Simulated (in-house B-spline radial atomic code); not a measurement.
Levels of two electrons outside the bare core along the 2-electron series, above the ground level 1s2 J0; labels give the leading configuration and J, and a prime marks the next level of the same label. Computed with an all-electron radial atomic-structure program (B-spline basis): configuration interaction with many-body perturbation theory for the core, Breit and QED.

| ion | Z | first ionisation energy (eV) | excitation of 1s2s J1 (eV) | core correlation Breit and QED part of 1s2s J1 (eV) | excitation of 1s2p J1 (eV) | core correlation Breit and QED part of 1s2p J1 (eV) | excitation of 1s2p J2 (eV) | core correlation Breit and QED part of 1s2p J2 (eV) | excitation of 1s3p J1 (eV) | core correlation Breit and QED part of 1s3p J1 (eV) |
| --- | --- | --- | --- | --- | --- | --- | --- | --- | --- | --- |
| Au77+ | 79 | 91507.8 | 68088.3 | -328.48 | 68212.7 | -351.16 | 70338.6 | -346.81 | 81405.6 | -353.75 |
| Hg78+ | 80 | 94116.4 | 70010.3 | -342.43 | 70136.6 | -366.19 | 72389.8 | -361.65 | 83724.9 | -368.94 |
| Tl79+ | 81 | 96774.6 | 71967.8 | -356.82 | 72096 | -381.71 | 74482.9 | -376.98 | 86088.4 | -384.62 |
| Pb80+ | 82 | 99482.9 | 73961 | -371.67 | 74091 | -397.73 | 76618.3 | -392.8 | 88496.3 | -400.82 |
| Bi81+ | 83 | 102242.6 | 75990.8 | -386.99 | 76122.6 | -414.25 | 78797.3 | -409.13 | 90949.9 | -417.53 |
| Po82+ | 84 | 105054.0 | 78057.5 | -402.79 | 78190.8 | -431.3 | 81020.3 | -425.99 | 93449.4 | -434.77 |
| At83+ | 85 | 107920.2 | 80163.2 | -419.06 | 80298.4 | -448.86 | 83290.3 | -443.36 | 95997.9 | -452.55 |
| Rn84+ | 86 | ? | ? | ? | ? | ? | ? | ? | ? | ? |
| Fr85+ | 87 | ? | ? | ? | ? | ? | ? | ? | ? | ? |
| Ra86+ | 88 | ? | ? | ? | ? | ? | ? | ? | ? | ? |
| Ac87+ | 89 | 119934.8 | 88975.2 | -489.34 | 89115.7 | -524.75 | 92840.8 | -518.49 | 106679 | -529.45 |

Problem. Fill in the row of Rn84+.

Solution. first ionisation energy (eV): 110836.2; excitation of 1s2s J1 (eV): 82303.8; core correlation Breit and QED part of 1s2s J1 (eV): -435.85; excitation of 1s2p J1 (eV): 82440; core correlation Breit and QED part of 1s2p J1 (eV): -467; excitation of 1s2p J2 (eV): 85602.1; core correlation Breit and QED part of 1s2p J2 (eV): -461.3; excitation of 1s3p J1 (eV): 98590; core correlation Breit and QED part of 1s3p J1 (eV): -470.92.

Problem. Fill in the row of Fr85+.

Solution. first ionisation energy (eV): 113811.5; excitation of 1s2s J1 (eV): 84486.8; core correlation Breit and QED part of 1s2s J1 (eV): -453.15; excitation of 1s2p J1 (eV): 84624.5; core correlation Breit and QED part of 1s2p J1 (eV): -485.66; excitation of 1s2p J2 (eV): 87965.4; core correlation Breit and QED part of 1s2p J2 (eV): -479.78; excitation of 1s3p J1 (eV): 101235; core correlation Breit and QED part of 1s3p J1 (eV): -489.83.

Problem. Fill in the row of Ra86+.

Solution. first ionisation energy (eV): 116842.9; excitation of 1s2s J1 (eV): 86709.5; core correlation Breit and QED part of 1s2s J1 (eV): -470.98; excitation of 1s2p J1 (eV): 86848.4; core correlation Breit and QED part of 1s2p J1 (eV): -504.92; excitation of 1s2p J2 (eV): 90376.8; core correlation Breit and QED part of 1s2p J2 (eV): -498.85; excitation of 1s3p J1 (eV): 103930; core correlation Breit and QED part of 1s3p J1 (eV): -509.35.

Run times: 11 timed runs behind this took 25 to 87 s of wall time each (median 48 s), on one thread (processor not recorded).
